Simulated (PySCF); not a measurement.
Mapped SMILES: `[CH3:1][O:2][C@@H:3]([CH3:4])[SiH:5]([Cl:6])[Cl:7]`; H(Xn) means a hydrogen on atom n.

Isolated molecule, averaged over atoms made equivalent by symmetry, fast rotation or ring inversion, relativity neglected, single conformer. PBE0/pcSseg-1 with gauge-including orbitals; geometry: GFN2-xTB; PySCF.

Q: Predict the 2D correlation tables (HSQC, COSY, HMBC).

A: 

HSQC (one-bond C–H):
```tsv
δH	δC
3.55 (H(C1))	60.1 (C1)
3.18 (H(C3))	79.5 (C3)
1.33 (H(C4))	14.3 (C4)
```

COSY cross peaks (H two or three bonds apart, from the bond graph; peaks can be absent where the dihedral angle is near 90°):
```tsv
δH	δH
5.36 (H(Si5))	3.18 (H(C3))
3.18 (H(C3))	1.33 (H(C4))
```

HMBC (two and three bonds, from the bond graph):
```tsv
δH	δC
5.36 (H(Si5))	79.5 (C3), 14.3 (C4)
3.55 (H(C1))	79.5 (C3)
3.18 (H(C3))	60.1 (C1), 14.3 (C4)
1.33 (H(C4))	79.5 (C3)
```

References, each an isolated molecule treated in the same way: ¹H and ¹³C vs TMS.

Short H···H contacts in this conformer between protons four or more bonds apart (candidates for NOE cross peaks, intensity ∝ r⁻⁶): H(C1)···H(C3) 2.31 Å, H(C1)···H(C4) 2.37 Å.

Shifts are as computed. Against solution values, carbons near 30 ppm lie about +3 ppm off and those near 130 ppm about +5 ppm. Of 1211 compounds with measured shifts, 218 miss one by over three times the rms of a fit or turn the order of signals round; such compounds aren't used in these exercises.

The PBE0/pcSseg-1 NMR shielding run behind this (15 atoms in its input) took 58 s of wall time on one thread of Arm Neoverse V1, with a peak memory of 0.82 GiB. The host was shared with other jobs, which can slow a run.
